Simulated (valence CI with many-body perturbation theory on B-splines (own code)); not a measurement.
The numbers below are computed, except where a source is named.
## Bh73+: what each term of the Hamiltonian does

Level of theory: relativistic CI+MBPT: six valence electrons over a frozen Dirac-Fock core [Ar] 3d10, a basis of 9 s, 9 p, 8 d, 6 f, 3 g, 1 h functions for each j, with the one-electron correlation potential Σ1 (screened to all orders), the two-electron term Σ2, the three-electron term Σ3, Breit, model QED; selected single and double excitations, second order for the rest, scaled by the run's own slope (own B-spline code, finite nucleus).

No measured spectrum was set against this ion. As an estimate, large intervals hold to a few tenths of a per cent, small ones and those within an open d or f shell to about a per cent. Among the levels kept, up to 720 cm⁻¹ of a level comes from second order outside the variational space, and about a tenth of that is noise between levels of different J, which matters for small intervals.

Each rung adds one term. CI alone is the Dirac-Coulomb CI over the frozen core; QED comes last and gives the full result, which names the levels. Energies are above (4s^2 4p1/2^2 4p3/2^2) J=2 on the same rung, in Ry.

Levels are named by their leading jj configuration (3d3/2^4 stands for four electrons in 3d with j = 3/2), which in mixed levels can hold well under half, so a name can repeat and another be missing. Letters in brackets count levels of one name in rising energy.

```
                             Level  CI alone    + Σ1    + Σ2    + Σ3  + Breit    Full
        (4s^2 4p1/2^2 4p3/2^2) J=0     1.103   1.103   1.092   1.088    1.105   1.105
    (4s^2 4p1/2^2 4p3/2 4d3/2) J=2    20.654  20.621  20.592  20.595   20.576  20.461
    (4s^2 4p1/2^2 4p3/2 4d3/2) J=0    21.017  20.985  20.955  20.959   20.961  20.845
    (4s^2 4p1/2^2 4p3/2 4d3/2) J=1    21.165  21.132  21.094  21.096   21.080  20.964
    (4s^2 4p1/2^2 4p3/2 4d3/2) J=3    21.197  21.164  21.133  21.134   21.100  20.985
    (4s^2 4p1/2^2 4p3/2 4d5/2) J=4    30.826  30.814  30.782  30.786   30.600  30.505
    (4s^2 4p1/2^2 4p3/2 4d5/2) J=2    31.461  31.448  31.389  31.391   31.216  31.121
    (4s^2 4p1/2^2 4p3/2 4d5/2) J=3    32.720  32.708  32.606  32.602   32.420  32.325
    (4s^2 4p1/2^2 4p3/2 4d5/2) J=1    33.191  33.178  33.093  33.087   32.927  32.832
        (4s^2 4p1/2^2 4d3/2^2) J=2    41.725  41.659  41.600  41.605   41.566  41.334
        (4s^2 4p1/2^2 4d3/2^2) J=0    42.901  42.836  42.765  42.766   42.752  42.521
    (4s^2 4p1/2^2 4d3/2 4d5/2) J=3    52.293  52.250  52.169  52.173   51.968  51.766
    (4s^2 4p1/2^2 4d3/2 4d5/2) J=4    52.505  52.466  52.400  52.403   52.177  51.987
    (4s^2 4p1/2^2 4d3/2 4d5/2) J=2    52.799  52.761  52.674  52.676   52.459  52.269
          (4s^2 4p1/2 4p3/2^3) J=1    52.964  53.020  53.076  53.077   52.528  52.531
    (4s^2 4p1/2^2 4d3/2 4d5/2) J=1    53.197  53.151  53.043  53.045   52.871  52.660
          (4s^2 4p1/2 4p3/2^3) J=2    53.354  53.395  53.424  53.423   52.917  52.891
    (4s^2 4p1/2^2 4p3/2 4f5/2) J=3    54.292  54.269  54.181  54.155   53.911  53.782
    (4s^2 4p1/2^2 4p3/2 4f5/2) J=2    54.874  54.862  54.792  54.763   54.477  54.368
    (4s^2 4p1/2^2 4p3/2 4f5/2) J=1    54.893  54.873  54.796  54.765   54.531  54.412
    (4s^2 4p1/2^2 4p3/2 4f5/2) J=4    55.467  55.442  55.330  55.298   55.030  54.892
    (4s^2 4p1/2^2 4p3/2 4f7/2) J=5    57.812  57.807  57.740  57.709   57.342  57.231
    (4s^2 4p1/2^2 4p3/2 4f7/2) J=3    57.829  57.823  57.751  57.720   57.373  57.263
    (4s^2 4p1/2^2 4p3/2 4f7/2) J=4    57.964  57.955  57.888  57.855   57.508  57.392
    (4s^2 4p1/2^2 4p3/2 4f7/2) J=2    58.784  58.778  58.702  58.664   58.335  58.223
        (4s^2 4p1/2^2 4d5/2^2) J=4    63.949  63.925  63.773  63.768   63.401  63.214
        (4s^2 4p1/2^2 4d5/2^2) J=2    64.204  64.179  64.033  64.030   63.686  63.497
        (4s^2 4p1/2^2 4d5/2^2) J=0    65.232  65.207  65.057  65.052   64.736  64.546
          (4s 4p1/2^2 4p3/2^3) J=2    68.100  68.137  68.160  68.168   67.939  67.587
          (4s 4p1/2^2 4p3/2^3) J=1    69.658  69.694  69.682  69.688   69.437  69.107
(4s^2 4p1/2 4p3/2^2 4d3/2) J=2 [a]    73.061  73.085  73.121  73.128   72.539  72.427
```

**Question.** How does the ionisation energy move along the ladder, and which term matters most?

**Answer.** CI alone 5743.8, + Σ1 5745.5, + Σ2 5746.5, + Σ3 5745.7, + Breit 5739.9, + QED 5738.7 eV. The largest step is Breit, -5.8 eV. NIST lists 5740 ± 90 eV (theoretical).

Time and hardware: the calculation behind this took 13 min of wall time on one thread of Intel Xeon at 2.3 GHz. The host was shared, so the time is rough.
